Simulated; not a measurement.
def2 core potentials replace the inner electrons of Sn. The geometry has D3 symmetry (within 0.05 Å) and had no frequency check at the DFT level, so a distortion to lower symmetry isn't ruled out.

Species: [CF3Sn(O)HCO2]6 drum (charge 0, multiplicity 1).

Calculation: PBE-D3(BJ)/def2-SVP. No frequencies were computed at this level.

Input:
```yaml
crystal:
  periodic: [false, false, false]
  atoms:
    - { symbol: Sn, position_ang: [2.353416, -0.004297, 1.138913] }
    - { symbol: O, position_ang: [0.994084, 1.725004, 0.972731] }
    - { symbol: Sn, position_ang: [-1.173245, 2.041339, 1.136362] }
    - { symbol: O, position_ang: [-1.99134, -0.000722, 0.971862] }
    - { symbol: Sn, position_ang: [-1.181333, -2.035598, 1.138251] }
    - { symbol: O, position_ang: [0.996024, -1.723037, 0.974239] }
    - { symbol: O, position_ang: [1.991183, 0.000999, -0.972052] }
    - { symbol: Sn, position_ang: [1.170539, 2.042074, -1.138105] }
    - { symbol: O, position_ang: [-0.996277, 1.723365, -0.974222] }
    - { symbol: Sn, position_ang: [-2.353295, -0.008252, -1.139156] }
    - { symbol: O, position_ang: [-0.993933, -1.725197, -0.972681] }
    - { symbol: Sn, position_ang: [1.184217, -2.034933, -1.13649] }
    - { symbol: O, position_ang: [4.041914, 1.466904, 0.836267] }
    - { symbol: O, position_ang: [3.28724, 2.772855, -0.832395] }
    - { symbol: C, position_ang: [4.106904, 2.376252, 0.00252] }
    - { symbol: H, position_ang: [5.07413, 2.936081, 0.003276] }
    - { symbol: O, position_ang: [0.730784, 4.239647, -0.854663] }
    - { symbol: O, position_ang: [-0.737639, 4.239464, 0.848917] }
    - { symbol: C, position_ang: [-0.004167, 4.751729, -0.003439] }
    - { symbol: H, position_ang: [-0.005433, 5.869029, -0.004473] }
    - { symbol: O, position_ang: [-3.291572, 2.767855, 0.832267] }
    - { symbol: O, position_ang: [-4.044825, 1.45955, -0.835188] }
    - { symbol: C, position_ang: [-4.111435, 2.368519, -0.001188] }
    - { symbol: H, position_ang: [-5.079899, 2.926207, -0.001233] }
    - { symbol: O, position_ang: [-4.036653, -1.487682, -0.854307] }
    - { symbol: O, position_ang: [-3.302795, -2.757608, 0.850743] }
    - { symbol: C, position_ang: [-4.112936, -2.379339, -0.002184] }
    - { symbol: H, position_ang: [-5.079889, -2.939143, -0.003002] }
    - { symbol: O, position_ang: [-0.751488, -4.233605, 0.8364] }
    - { symbol: O, position_ang: [0.758515, -4.233447, -0.830741] }
    - { symbol: C, position_ang: [0.004097, -4.744781, 0.003286] }
    - { symbol: H, position_ang: [0.005923, -5.862338, 0.004891] }
    - { symbol: O, position_ang: [3.306955, -2.752841, -0.850462] }
    - { symbol: O, position_ang: [4.039373, -1.480814, 0.853642] }
    - { symbol: C, position_ang: [4.117045, -2.372347, 0.001568] }
    - { symbol: H, position_ang: [5.085327, -2.929842, 0.001487] }
    - { symbol: C, position_ang: [2.639118, 0.009606, 3.434019] }
    - { symbol: F, position_ang: [3.718765, 0.676185, 3.75332] }
    - { symbol: F, position_ang: [2.739066, -1.220768, 3.874378] }
    - { symbol: F, position_ang: [1.593902, 0.587258, 3.986521] }
    - { symbol: C, position_ang: [-1.329052, 2.28432, 3.431124] }
    - { symbol: F, position_ang: [-0.313738, 2.986674, 3.871078] }
    - { symbol: F, position_ang: [-1.306453, 1.090747, 3.984555] }
    - { symbol: F, position_ang: [-2.446366, 2.885974, 3.749813] }
    - { symbol: C, position_ang: [-1.31486, -2.289481, 3.43315] }
    - { symbol: F, position_ang: [-0.292535, -1.672755, 3.986243] }
    - { symbol: F, position_ang: [-1.277523, -3.557632, 3.75304] }
    - { symbol: F, position_ang: [-2.430808, -1.760782, 3.87232] }
    - { symbol: C, position_ang: [1.330009, 2.280117, -3.433233] }
    - { symbol: F, position_ang: [1.307312, 1.085419, -3.984265] }
    - { symbol: F, position_ang: [2.448578, 2.879955, -3.750971] }
    - { symbol: F, position_ang: [0.316303, 2.982592, -3.876627] }
    - { symbol: C, position_ang: [-2.638844, 0.008128, -3.434116] }
    - { symbol: F, position_ang: [-3.717245, 0.676954, -3.752999] }
    - { symbol: F, position_ang: [-2.74054, -1.221435, -3.876276] }
    - { symbol: F, position_ang: [-1.592418, 0.584919, -3.985242] }
    - { symbol: C, position_ang: [1.313636, -2.292966, -3.431355] }
    - { symbol: F, position_ang: [2.429217, -1.766112, -3.873597] }
    - { symbol: F, position_ang: [0.290818, -1.676529, -3.983882] }
    - { symbol: F, position_ang: [1.274643, -3.561734, -3.74864] }
basis:
  gaussian: { orbitals: def2-svp }
hamiltonian:
  xc: pbe
  dispersion: d3bj
relax:
  max_steps: 150
  f_tol: 0.02
scf:
  lower_state_search: "off"
```

Output:

```
Functional definition: PBE
these checks for a lower state are left out or cut short: stability, starts, cluster_reference, orbital_swaps, neighbouring_geometries, increment
9228 factors; their error is unknown
mean field evaluation 1: about -133050.3203 eV, gradient 2.0e2 eV
mean field evaluation 2: about -132611.6301 eV, gradient 4.6e2 eV
mean field evaluation 4: about -133121.4996 eV, gradient 2.0e1 eV
mean field evaluation 8: about -133122.4041 eV, gradient 1.6e0 eV
mean field evaluation 16: about -133121.9818 eV, gradient 6.2e-2 eV
mean field evaluation 32: about -133121.9818 eV, gradient 1.1e-4 eV
mean field -133121.98179244 eV, -4892.1425975522 hartree, gradient 9.4e-6 eV, S^2 0.000000; 0 other end points of the search recorded, 0 dependent functions left out
reference -133121.98187288 eV, -4892.1426005083 hartree; 258, 258 occupied and 600, 600 virtual orbitals, 9228 factors
relax step   1: F+E_penalty+E_count = -133124.93829124 eV  Δ(F+E_penalty+E_count) = +0.000e0 eV  max|allowed force component| = 2.096e0 eV/Å  Δτ_max = 0.0000 Å  (30 SCF iters, accepted)
these checks for a lower state are left out or cut short: stability, starts, cluster_reference, orbital_swaps, neighbouring_geometries, increment
9228 factors; their error is unknown
mean field -133123.05688440 eV, -4892.1821064527 hartree, gradient 2.4e-6 eV, S^2 0.000000; 0 other end points of the search recorded, 0 dependent functions left out
reference -133123.05696485 eV, -4892.1821094092 hartree; 258, 258 occupied and 600, 600 virtual orbitals, 9228 factors
relax step   2: F+E_penalty+E_count = -133126.16405614 eV  Δ(F+E_penalty+E_count) = -1.226e0 eV  max|allowed force component| = 8.731e-1 eV/Å  Δτ_max = 0.1208 Å  (28 SCF iters, accepted)
these checks for a lower state are left out or cut short: stability, starts, cluster_reference, orbital_swaps, neighbouring_geometries, increment
9228 factors; their error is unknown
mean field -133123.31406204 eV, -4892.1915575568 hartree, gradient 1.7e-6 eV, S^2 0.000000; 0 other end points of the search recorded, 0 dependent functions left out
reference -133123.31414325 eV, -4892.1915605412 hartree; 258, 258 occupied and 600, 600 virtual orbitals, 9228 factors
relax step   3: F+E_penalty+E_count = -133126.39395432 eV  Δ(F+E_penalty+E_count) = -2.299e-1 eV  max|allowed force component| = 3.210e-1 eV/Å  Δτ_max = 0.0744 Å  (22 SCF iters, accepted)
these checks for a lower state are left out or cut short: stability, starts, cluster_reference, orbital_swaps, neighbouring_geometries, increment
9228 factors; their error is unknown
mean field -133123.32545705 eV, -4892.1919763155 hartree, gradient 2.8e-6 eV, S^2 0.000000; 0 other end points of the search recorded, 0 dependent functions left out
reference -133123.32553815 eV, -4892.1919792961 hartree; 258, 258 occupied and 600, 600 virtual orbitals, 9228 factors
relax step   4: F+E_penalty+E_count = -133126.41117717 eV  Δ(F+E_penalty+E_count) = -1.722e-2 eV  max|allowed force component| = 2.199e-1 eV/Å  Δτ_max = 0.0688 Å  (21 SCF iters, accepted)
these checks for a lower state are left out or cut short: stability, starts, cluster_reference, orbital_swaps, neighbouring_geometries, increment
9228 factors; their error is unknown
mean field -133123.21773283 eV, -4892.1880175236 hartree, gradient 1.4e-6 eV, S^2 0.000000; 0 other end points of the search recorded, 0 dependent functions left out
reference -133123.21781401 eV, -4892.1880205069 hartree; 258, 258 occupied and 600, 600 virtual orbitals, 9228 factors
relax step   5: F+E_penalty+E_count = -133126.29581433 eV  Δ(F+E_penalty+E_count) = +1.154e-1 eV  max|allowed force component| = 9.091e-1 eV/Å  Δτ_max = 0.0809 Å  (22 SCF iters, rejected (line search))
these checks for a lower state are left out or cut short: stability, starts, cluster_reference, orbital_swaps, neighbouring_geometries, increment
9228 factors; their error is unknown
mean field evaluation 64: about -133123.7570 eV, gradient 3.8e0 eV
mean field -133123.35090613 eV, -4892.1929115522 hartree, gradient 1.1e-6 eV, S^2 0.000000; 0 other end points of the search recorded, 0 dependent functions left out
reference -133123.35098723 eV, -4892.1929145326 hartree; 258, 258 occupied and 600, 600 virtual orbitals, 9228 factors
relax step   6: F+E_penalty+E_count = -133126.43744283 eV  Δ(F+E_penalty+E_count) = -2.627e-2 eV  max|allowed force component| = 6.525e-2 eV/Å  Δτ_max = 0.0405 Å  (23 SCF iters, accepted)
these checks for a lower state are left out or cut short: stability, starts, cluster_reference, orbital_swaps, neighbouring_geometries, increment
9228 factors; their error is unknown
mean field -133123.35544994 eV, -4892.1930785339 hartree, gradient 2.8e-6 eV, S^2 0.000000; 0 other end points of the search recorded, 0 dependent functions left out
reference -133123.35553104 eV, -4892.1930815145 hartree; 258, 258 occupied and 600, 600 virtual orbitals, 9228 factors
relax step   7: F+E_penalty+E_count = -133126.44078137 eV  Δ(F+E_penalty+E_count) = -3.339e-3 eV  max|allowed force component| = 8.660e-3 eV/Å  Δτ_max = 0.0297 Å  (22 SCF iters, accepted)
Total energy: -133126.44086247 eV, -4892.3064653532 hartree
Atom 0 at     2.257930     0.000298     1.172941 Å, force     0.008660    -0.002155     0.003846 eV/Å
Atom 1 at     0.968114     1.678274     0.948123 Å, force    -0.003021    -0.000145     0.003495 eV/Å
Atom 2 at    -1.129574     1.956196     1.170475 Å, force    -0.002753     0.008430     0.004264 eV/Å
Atom 3 at    -1.938162     0.000196     0.947324 Å, force     0.001621    -0.002050     0.003450 eV/Å
Atom 4 at    -1.130025    -1.955140     1.171875 Å, force    -0.005998    -0.006083     0.003781 eV/Å
Atom 5 at     0.968306    -1.677252     0.949357 Å, force     0.001720     0.002614     0.003923 eV/Å
Atom 6 at     1.938301     0.001821    -0.947637 Å, force    -0.001920    -0.003071    -0.003255 eV/Å
Atom 7 at     1.127210     1.956673    -1.172228 Å, force     0.002212     0.008117    -0.004160 eV/Å
Atom 8 at    -0.970214     1.676462    -0.949695 Å, force     0.003771    -0.000129    -0.003675 eV/Å
Atom 9 at    -2.257980    -0.003298    -1.173154 Å, force    -0.008207    -0.002322    -0.004087 eV/Å
Atom 10 at    -0.966528    -1.679343    -0.948532 Å, force    -0.001324     0.002780    -0.002967 eV/Å
Atom 11 at     1.132300    -1.954652    -1.170668 Å, force     0.006078    -0.006182    -0.003697 eV/Å
Atom 12 at     3.931740     1.398343     0.855986 Å, force    -0.001469    -0.001918     0.002340 eV/Å
Atom 13 at     3.173078     2.711133    -0.852940 Å, force    -0.002371     0.000006    -0.002250 eV/Å
Atom 14 at     4.024117     2.328034     0.002054 Å, force    -0.001135    -0.001378    -0.000324 eV/Å
Atom 15 at     4.992349     2.888892     0.003081 Å, force     0.002056     0.001162    -0.000050 eV/Å
Atom 16 at     0.737624     4.105627    -0.871964 Å, force     0.001457    -0.001395    -0.000507 eV/Å
Atom 17 at    -0.743366     4.105403     0.867598 Å, force    -0.001265    -0.001068     0.000438 eV/Å
Atom 18 at    -0.003440     4.651644    -0.002595 Å, force    -0.000244    -0.000881    -0.000057 eV/Å
Atom 19 at    -0.004624     5.770581    -0.003471 Å, force     0.000176    -0.001362     0.000144 eV/Å
Atom 20 at    -3.176821     2.707191     0.851882 Å, force     0.002392    -0.000539     0.002231 eV/Å
Atom 21 at    -3.933702     1.392533    -0.856400 Å, force     0.001024    -0.001927    -0.002017 eV/Å
Atom 22 at    -4.027564     2.322136    -0.002546 Å, force     0.001972    -0.000407    -0.000606 eV/Å
Atom 23 at    -4.996887     2.881097    -0.003211 Å, force    -0.002312     0.000983     0.000192 eV/Å
Atom 24 at    -3.924797    -1.414080    -0.871298 Å, force     0.000675     0.002007    -0.000959 eV/Å
Atom 25 at    -3.184510    -2.695214     0.869392 Å, force     0.001923    -0.000719     0.000879 eV/Å
Atom 26 at    -4.027589    -2.327778    -0.000828 Å, force     0.000585     0.000540    -0.000055 eV/Å
Atom 27 at    -4.996579    -2.887304    -0.000589 Å, force     0.001251     0.000329    -0.000120 eV/Å
Atom 28 at    -0.756537    -4.103821     0.855505 Å, force    -0.000872     0.002235     0.002346 eV/Å
Atom 29 at     0.762238    -4.103658    -0.851174 Å, force     0.001079     0.002539    -0.002351 eV/Å
Atom 30 at     0.003572    -4.648888     0.002732 Å, force    -0.000499     0.001615    -0.000319 eV/Å
Atom 31 at     0.004932    -5.767829     0.003900 Å, force     0.000040    -0.002453    -0.000147 eV/Å
Atom 32 at     3.187770    -2.691929    -0.867687 Å, force    -0.002302    -0.000644    -0.001105 eV/Å
Atom 33 at     3.926461    -1.408739     0.872171 Å, force    -0.000793     0.001635     0.000430 eV/Å
Atom 34 at     4.030281    -2.323071     0.002476 Å, force    -0.000301     0.001076     0.000181 eV/Å
Atom 35 at     4.999755    -2.881775     0.002962 Å, force    -0.001373     0.000602     0.000049 eV/Å
Atom 36 at     2.568339    -0.006563     3.381668 Å, force    -0.003020    -0.004186     0.006630 eV/Å
Atom 37 at     3.700919     0.633465     3.720288 Å, force    -0.000745    -0.002723     0.000928 eV/Å
Atom 38 at     2.641271    -1.270985     3.840426 Å, force     0.003616    -0.000441    -0.003862 eV/Å
Atom 39 at     1.535551     0.609288     3.997024 Å, force     0.001684     0.000673    -0.004489 eV/Å
Atom 40 at    -1.279400     2.230068     3.378941 Å, force     0.004926    -0.000403     0.006976 eV/Å
Atom 41 at    -0.221583     2.926788     3.837350 Å, force    -0.001324     0.003241    -0.003905 eV/Å
Atom 42 at    -1.295255     1.028130     3.995180 Å, force    -0.001444     0.001500    -0.004821 eV/Å
Atom 43 at    -2.400659     2.890049     3.716963 Å, force     0.002766     0.000518     0.000873 eV/Å
Atom 44 at    -1.292898    -2.220178     3.380506 Å, force    -0.002351     0.004551     0.006624 eV/Å
Atom 45 at    -0.243707    -1.633417     3.996556 Å, force    -0.000140    -0.001761    -0.004481 eV/Å
Atom 46 at    -1.304964    -3.520969     3.719367 Å, force    -0.001967     0.001952     0.000882 eV/Å
Atom 47 at    -2.424819    -1.651217     3.838299 Å, force    -0.002234    -0.002793    -0.003637 eV/Å
Atom 48 at     1.278575     2.227866    -3.380956 Å, force    -0.005263    -0.000320    -0.006482 eV/Å
Atom 49 at     1.295122     1.025092    -3.995557 Å, force     0.001444     0.001413     0.004770 eV/Å
Atom 50 at     2.400079     2.887485    -3.718857 Å, force    -0.002658     0.000684    -0.000987 eV/Å
Atom 51 at     0.221112     2.923847    -3.841246 Å, force     0.001106     0.003285     0.003914 eV/Å
Atom 52 at    -2.568121    -0.010494    -3.381906 Å, force     0.003108    -0.004587    -0.006796 eV/Å
Atom 53 at    -3.700356     0.630027    -3.720720 Å, force     0.000464    -0.002684    -0.001128 eV/Å
Atom 54 at    -2.641481    -1.274868    -3.840695 Å, force    -0.003567    -0.000508     0.004039 eV/Å
Atom 55 at    -1.534959     0.604939    -3.997098 Å, force    -0.001891     0.000640     0.004750 eV/Å
Atom 56 at     1.294180    -2.222565    -3.379055 Å, force     0.002278     0.004570    -0.006940 eV/Å
Atom 57 at     2.425709    -1.654142    -3.838423 Å, force     0.002218    -0.002600     0.003980 eV/Å
Atom 58 at     0.244490    -1.636854    -3.995271 Å, force     0.000456    -0.001912     0.004805 eV/Å
Atom 59 at     1.306177    -3.523855    -3.716000 Å, force     0.002005     0.002046    -0.000924 eV/Å
Dipole moment:    -0.000150     0.000345    -0.000105 e Å
Checks for a lower state left out: stability, starts, cluster_reference, orbital_swaps, neighbouring_geometries, increment
```

Cost: very roughly 18 core-minutes.
